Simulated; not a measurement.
Values are calculated unless marked as measured or tabulated.
Ra2.2+, configuration [Xe] 4f14 5d10 6s1.8 6p6 (fractional occupations, a model configuration). Code: a radial shooting solver on a logarithmic mesh with Libxc functionals. Model: Dirac Kohn-Sham, LDA (Slater exchange, Perdew-Wang correlation), spin-unpolarised, spherical densities, finite nucleus; Fermi nuclear charge, rms radius 5.7211 fm.

Spin-orbit splittings of the eigenvalues, e(l+1/2) - e(l-1/2), with zeta = 2 splitting/(2l+1) and mean radii in bohr:

| shell | occ. | splitting (eV) | zeta (eV) | <r> j=l-1/2 | <r> j=l+1/2 |
|---|---|---|---|---|---|
| 2p | 6 | 3072 | 2048 | 0.04923 | 0.05891 |
| 3p | 6 | 699.1 | 466.0 | 0.1481 | 0.1656 |
| 3d | 10 | 145.1 | 58.04 | 0.1432 | 0.1484 |
| 4p | 6 | 178.2 | 118.8 | 0.3431 | 0.3789 |
| 4d | 10 | 33.12 | 13.25 | 0.3780 | 0.3891 |
| 4f | 14 | 8.237 | 2.353 | 0.3850 | 0.3907 |
| 5p | 6 | 39.40 | 26.27 | 0.7673 | 0.8493 |
| 5d | 10 | 5.592 | 2.237 | 0.9784 | 1.010 |
| 6p | 6 | 5.980 | 3.987 | 1.881 | 2.111 |

Timing: the run behind this took 0.16 s on one thread of Arm Neoverse V2. The host was shared, so the time is rough.
